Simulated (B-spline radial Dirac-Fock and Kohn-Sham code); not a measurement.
# Magnetic form factor of the 5f shell of U²⁺

System: the U²⁺ ion, [Rn] 5f4.

Model: Dirac-Fock densities. Program: an atomic code on a B-spline grid. ⟨j_K⟩ is the integral of the 5f radial density with the spherical Bessel function j_K(4πsr), s = sin θ/λ.

Hund's rules give S = 2, L = 6, J = 4 for 5f4, so g = 0.600, and the dipole approximation is F = ⟨j0⟩ + C₂⟨j2⟩ with C₂ = (2 − g)/g = 2.333.

| s (Å⁻¹) | ⟨j0⟩ | ⟨j2⟩ | ⟨j4⟩ | ⟨j6⟩ | F (dipole) |
| --- | --- | --- | --- | --- | --- |
| 0 | 1.0000 | 0.0000 | 0.0000 | 0.0000 | 1.0000 |
| 0.05 | 0.9489 | 0.0201 | 0.0002 | 0.0000 | 0.9959 |
| 0.1 | 0.8152 | 0.0696 | 0.0030 | 0.0001 | 0.9776 |
| 0.15 | 0.6422 | 0.1257 | 0.0117 | 0.0009 | 0.9355 |
| 0.2 | 0.4697 | 0.1703 | 0.0263 | 0.0034 | 0.8669 |
| 0.25 | 0.3205 | 0.1960 | 0.0440 | 0.0081 | 0.7779 |
| 0.3 | 0.2029 | 0.2037 | 0.0617 | 0.0147 | 0.6781 |
| 0.35 | 0.1161 | 0.1972 | 0.0768 | 0.0224 | 0.5763 |
| 0.4 | 0.0560 | 0.1812 | 0.0883 | 0.0305 | 0.4789 |
| 0.45 | 0.0171 | 0.1597 | 0.0957 | 0.0382 | 0.3898 |
| 0.5 | -0.0059 | 0.1359 | 0.0993 | 0.0451 | 0.3112 |
| 0.6 | -0.0211 | 0.0894 | 0.0967 | 0.0554 | 0.1874 |
| 0.7 | -0.0157 | 0.0516 | 0.0854 | 0.0604 | 0.1046 |
| 0.8 | -0.0042 | 0.0250 | 0.0699 | 0.0607 | 0.0541 |
| 0.9 | 0.0065 | 0.0086 | 0.0537 | 0.0572 | 0.0265 |
| 1 | 0.0139 | 0.0000 | 0.0388 | 0.0514 | 0.0138 |
| 1.1 | 0.0178 | -0.0033 | 0.0263 | 0.0443 | 0.0100 |
| 1.2 | 0.0188 | -0.0034 | 0.0165 | 0.0367 | 0.0108 |
| 1.4 | 0.0156 | 0.0006 | 0.0044 | 0.0228 | 0.0169 |
| 1.6 | 0.0099 | 0.0051 | -0.0004 | 0.0122 | 0.0218 |

Radial moments of the shell: ⟨r²⟩ = 2.873, ⟨r⁴⟩ = 18.85, ⟨r⁶⟩ = 245.4 in powers of bohr.

Values without a named source are computed, but for edge energies of neutral atoms, which are taken from tables.
